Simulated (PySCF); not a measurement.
The aim was a calculation of C₇H₈, charge -1, doublet (typed; the unrestricted solution is spin-contaminated), at a GFN2-xTB geometry (a state made from the parent by changing its charge; the spin is typed, not shown lowest) (in this run its highest filled SCF level lies above zero, so its values depend strongly on the basis, on diffuse functions most of all) with MP2/STO-3G (PySCF).

Here is a job for PySCF.
```python
from pyscf import gto, scf, mp

mol = gto.M(
    atom='''
C    -4.56586225   -0.17808327   -0.00160338
C    -1.70950136   -0.06062266    0.02359911
C    -0.34198650   -2.26913118    0.33356663
C     2.40607310   -2.16869912    0.30945862
C     3.57844696    0.13458374   -0.02034492
C     2.23160039    2.34702702   -0.32819384
C    -0.51637611    2.24014607   -0.30335106
H    -5.38836913    1.61583066    0.60021077
H    -5.25936328   -1.66611359    1.24888630
H    -5.26694578   -0.58386154   -1.90582087
H    -1.28668013   -4.07270396    0.59406578
H     3.48502549   -3.89833203    0.55028426
H     5.64362688    0.21189217   -0.03781850
H     3.17424881    4.15191712   -0.58638328
H    -1.59590854    3.97004772   -0.54221126
''',
    basis='sto-3g',
    charge=-1,
    spin=1,
    verbose=4,
)

mf = scf.UHF(mol)
mf.kernel()

pt = mp.MP2(mf)
pt.kernel()
print('E(MP2) = %.10f' % pt.e_tot)
```

What the program printed (banner, timings and long lists left out):

```
cycle= 21 E= -262.83583271744  delta_E= -0.000502  |g|= 0.0285  |ddm|= 0.09
cycle= 22 E= -262.83587778753  delta_E= -4.51e-05  |g|= 0.0334  |ddm|= 0.139
cycle= 23 E= -262.834058602567  delta_E= 0.00182  |g|= 0.0263  |ddm|= 0.0726
cycle= 24 E= -262.833191811936  delta_E= 0.000867  |g|= 0.0192  |ddm|= 0.0769
cycle= 25 E= -262.834005079553  delta_E= -0.000813  |g|= 0.0227  |ddm|= 0.0588
cycle= 26 E= -262.83369703389  delta_E= 0.000308  |g|= 0.0238  |ddm|= 0.0393
cycle= 27 E= -262.833318701169  delta_E= 0.000378  |g|= 0.0244  |ddm|= 0.0602
cycle= 28 E= -262.834408823858  delta_E= -0.00109  |g|= 0.0326  |ddm|= 0.12
cycle= 29 E= -262.833746728599  delta_E= 0.000662  |g|= 0.0207  |ddm|= 0.103
cycle= 30 E= -262.83472263136  delta_E= -0.000976  |g|= 0.0211  |ddm|= 0.0735
cycle= 31 E= -262.833977401181  delta_E= 0.000745  |g|= 0.0228  |ddm|= 0.108
cycle= 32 E= -262.834312306645  delta_E= -0.000335  |g|= 0.0233  |ddm|= 0.046
cycle= 33 E= -262.835125161681  delta_E= -0.000813  |g|= 0.0256  |ddm|= 0.046
cycle= 34 E= -262.83528664484  delta_E= -0.000161  |g|= 0.0278  |ddm|= 0.0398
cycle= 35 E= -262.835014575254  delta_E= 0.000272  |g|= 0.0249  |ddm|= 0.0653
cycle= 36 E= -262.835039374378  delta_E= -2.48e-05  |g|= 0.0252  |ddm|= 0.0189
cycle= 37 E= -262.83513842747  delta_E= -9.91e-05  |g|= 0.0265  |ddm|= 0.061
cycle= 38 E= -262.836191553739  delta_E= -0.00105  |g|= 0.0269  |ddm|= 0.0983
cycle= 39 E= -262.837814452641  delta_E= -0.00162  |g|= 0.0317  |ddm|= 0.0938
cycle= 40 E= -262.834735008537  delta_E= 0.00308  |g|= 0.0285  |ddm|= 0.211
cycle= 41 E= -262.837617320704  delta_E= -0.00288  |g|= 0.034  |ddm|= 0.153
cycle= 42 E= -262.835168929272  delta_E= 0.00245  |g|= 0.0299  |ddm|= 0.119
cycle= 43 E= -262.835739799076  delta_E= -0.000571  |g|= 0.0274  |ddm|= 0.115
cycle= 44 E= -262.833571398501  delta_E= 0.00217  |g|= 0.0199  |ddm|= 0.121
cycle= 45 E= -262.833297426705  delta_E= 0.000274  |g|= 0.0126  |ddm|= 0.0526
cycle= 46 E= -262.83403924239  delta_E= -0.000742  |g|= 0.0216  |ddm|= 0.0533
cycle= 47 E= -262.83380174964  delta_E= 0.000237  |g|= 0.0225  |ddm|= 0.0543
cycle= 48 E= -262.833482952072  delta_E= 0.000319  |g|= 0.0136  |ddm|= 0.0576
cycle= 49 E= -262.833563459932  delta_E= -8.05e-05  |g|= 0.0145  |ddm|= 0.0227
cycle= 50 E= -262.833419563839  delta_E= 0.000144  |g|= 0.0134  |ddm|= 0.0226
SCF not converged.
SCF energy = -262.833419563839 after 50 cycles  <S^2> = 0.76242396  2S+1 = 2.0123856

******** <class 'pyscf.mp.ump2.UMP2'> ********
nocc = (np.int64(26), np.int64(25)), nmo = (43, 43)
Init E(MP2) = -1.07573749528212
cycle = 1  E_corr(MP2) = -1.07597429392792  dE = -0.000236798646  norm(t2) = 0.0102778
cycle = 2  E_corr(MP2) = -1.07600949597588  dE = -3.5202048e-05  norm(t2) = 0.000154215
cycle = 3  E_corr(MP2) = -1.07600960116206  dE = -1.05186177e-07  norm(t2) = 2.80834e-06
cycle = 4  E_corr(MP2) = -1.07600960824981  dE = -7.08775016e-09  norm(t2) = 5.81493e-08
E(UMP2) = -263.909429172089  E_corr = -1.07600960824981
E(SCS-UMP2) = -263.96130884749  E_corr = -1.12788928365072
E_corr(same-spin) = -0.188448745671984
E_corr(oppo-spin) = -0.887560862577826
E(MP2) = -263.9094291721
```

### Question
Why isn't this the intended calculation, and what should change?

### Answer
Coordinates in bohr were typed where the program reads ångström. The run doesn't converge: `SCF not converged.`. Mend: convert the coordinates to ångström or declare the unit.
```diff
     atom='''
-C    -4.56586225   -0.17808327   -0.00160338
-C    -1.70950136   -0.06062266    0.02359911
-C    -0.34198650   -2.26913118    0.33356663
-C     2.40607310   -2.16869912    0.30945862
-C     3.57844696    0.13458374   -0.02034492
-C     2.23160039    2.34702702   -0.32819384
-C    -0.51637611    2.24014607   -0.30335106
-H    -5.38836913    1.61583066    0.60021077
-H    -5.25936328   -1.66611359    1.24888630
-H    -5.26694578   -0.58386154   -1.90582087
-H    -1.28668013   -4.07270396    0.59406578
-H     3.48502549   -3.89833203    0.55028426
-H     5.64362688    0.21189217   -0.03781850
-H     3.17424881    4.15191712   -0.58638328
-H    -1.59590854    3.97004772   -0.54221126
+C    -2.416150   -0.094238   -0.000848
+C    -0.904629   -0.032080    0.012488
+C    -0.180971   -1.200773    0.176516
+C     1.273239   -1.147626    0.163758
+C     1.893633    0.071219   -0.010766
+C     1.180912    1.241993   -0.173673
+C    -0.273254    1.185434   -0.160526
+H    -2.851402    0.855061    0.317618
+H    -2.783135   -0.881669    0.660882
+H    -2.787148   -0.308966   -1.008517
+H    -0.680882   -2.155182    0.314366
+H     1.844196   -2.062908    0.291198
+H     2.986479    0.112129   -0.020013
+H     1.679740    2.197100   -0.310301
+H    -0.844518    2.100859   -0.286926
 ''',
```
The mended run converges to -266.62271 Eh.
